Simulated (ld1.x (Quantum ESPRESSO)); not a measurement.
**Er: excitation energies, all-electron against PAW**

- Element: erbium
- Generator: ld1.x (Quantum ESPRESSO) 7.5
- Type: PAW
- Functional: PBE
- Relativity: scalar-relativistic
- Frozen core: [Kr] 4d10
- Valence charge: 22
- Reference configuration: 4f12 5s2 5p6 5d0 6s1.75 6p0.25
- Partial waves: 5s (bound): rcut 1.60, rcutus 1.75 bohr; 6s (bound): rcut 1.60, rcutus 1.75 bohr; 5p (bound): rcut 2.60, rcutus 2.95 bohr; 6p (bound): rcut 2.60, rcutus 2.95 bohr; 5d (bound, empty): rcut 1.60, rcutus 2.20 bohr; 5d channel at 2.2 Ry: rcut 1.60, rcutus 2.20 bohr; 4f (bound): rcut 1.05, rcutus 1.35 bohr; 4f channel at 3.55 Ry: rcut 1.05, rcutus 1.35 bohr
- Local potential: all-electron potential smoothed inside 1.40 bohr (lloc = -1)
- Core correction: Bessel-smoothed model core inside 1.20 bohr
- Augmentation charge: BESSEL, radius 1.05 bohr

Energies are relative to the spin-unpolarised reference configuration 4f12 5s2 5p6 5d0 6s1.75 6p0.25; without spin polarisation the order of configurations can differ from experiment. Not all tests gave a result: test run stopped at test 4 of 7 (negative rho).

Its overlap operator is not positive definite in a basis up to 400 Ry (lowest eigenvalue p -0.89), so the file is unfit for use: the generalised eigenproblem breaks down once the basis is large enough, and its test numbers describe a broken file.

```
   valence configuration  charge  ΔE all-electron (eV)  error AE − PS (meV)
4f12 5s2 5p6 5d0 6s2 6p0       0                -0.680                 +1.1
4f12 5s2 5p6 5d0 6s1 6p0      +1                 5.702                 -1.6
4f12 5s2 5p6 5d0 6s0 6p0      +2                17.657                  -10
```

The ghost test of this file was not conclusive.

Cost: the run behind this took 2.4 s of wall time on one thread (processor not recorded).
